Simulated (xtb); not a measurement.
HB$_{2}$O$_{2}$, charge +1, singlet, geometry from GFN2-xTB, atoms displaced at random by about 0.06 Å a coordinate; GFN2-xTB (xtb).

Starting point, a job that works:

The xtb input:
```
$ xtb mol.xyz --gfn 2 --chrg 1 --uhf 0 --ohess --json

# file mol.xyz
5

O      0.13206050    -0.04289347    -2.18139258
B      0.08962586    -0.16012627    -0.90813707
B      0.03985344    -0.04034015     0.81381179
O     -0.07274196     0.05154597     1.77791637
H      0.09448272    -0.00098739     2.86589914
```

It converges to -10.71183 Eh.

Edit:
```diff
-$ xtb mol.xyz --gfn 2 --chrg 1 --uhf 0 --ohess --json
+$ xtb mol.xyz --gfn 2 --chrg 1 --uhf 0 --ohess --charge=0 --json
```

Question: Predict the outcome of the edited job.

Answer: An option is misspelt. The program ignores the option; the run is otherwise unchanged.

Edit:
```diff
-$ xtb mol.xyz --gfn 2 --chrg 1 --uhf 0 --ohess --json
+$ xtb mol.xyz --gfn 2 --chrg 1 --uhf 0 --ohess --alpb dfm --json
```

Question: What happens when this is run?

Answer: The solvent name is misspelt. The program stops before any SCF cycle: `-1- solv_model_loadInternalParam: solvent: 'dfm' is not parametrized`.

Edit:
```diff
-$ xtb mol.xyz --gfn 2 --chrg 1 --uhf 0 --ohess --json
+$ xtb mol.xyz --gfn 3 --chrg 1 --uhf 0 --ohess --json
```

Question: What does the program do after this edit?

Answer: --gfn 3 names no method. The program accepts it and gives the same energy as the correct input, -10.71183 Eh, so here the slip does no harm.
